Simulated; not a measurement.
The input (input.yaml):

```yaml
crystal:
  periodic: [false, false, false]
  atoms:
    - { symbol: Ge, position_ang: [-1.386181, 0.01805, -1.532198] }
    - { symbol: Cl, position_ang: [2.564473, -0.87705, -0.706667] }
    - { symbol: H, position_ang: [-1.254693, -0.856238, -2.788398] }
    - { symbol: H, position_ang: [-2.836822, 0.489171, -1.373319] }
    - { symbol: H, position_ang: [-0.457734, 1.229885, -1.670165] }
    - { symbol: H, position_ang: [0.302074, 0.536533, 1.54416] }
    - { symbol: "N", position_ang: [-0.951613, -0.90766, 0.001916] }
    - { symbol: H, position_ang: [2.013274, -0.175242, 0.20454] }
    - { symbol: "N", position_ang: [0.961435, 1.112417, 2.040206] }
    - { symbol: H, position_ang: [-1.734559, -1.272794, 0.513252] }
    - { symbol: H, position_ang: [-0.268035, -1.63479, -0.108267] }
    - { symbol: H, position_ang: [1.367985, 1.79006, 1.422217] }
    - { symbol: H, position_ang: [1.680495, 0.547656, 2.452826] }
magnetization:
  spin_polarized: true
basis:
  gaussian: { orbitals: def2-SVP }
hamiltonian:
  xc: hf
md:
  timestep: 0.5
  n_steps: 200
  ensemble: nve
  temperature: 300.0
  initial_velocities: maxwell_boltzmann
  seed: 3135
```

Launched with:

```bash
$ dft run input.yaml --threads 4 --pin off --max-ram 5120MiB --backend cpu --events-out ev --progress --plain --runs-dir out
```

Hardware: 4 threads of Arm Neoverse N1, with other jobs on the host.

Task: Roughly how long does this run take, and how much memory?

Result: 9.6 min, with a peak of 0.43 GiB, for 201 ionic steps.
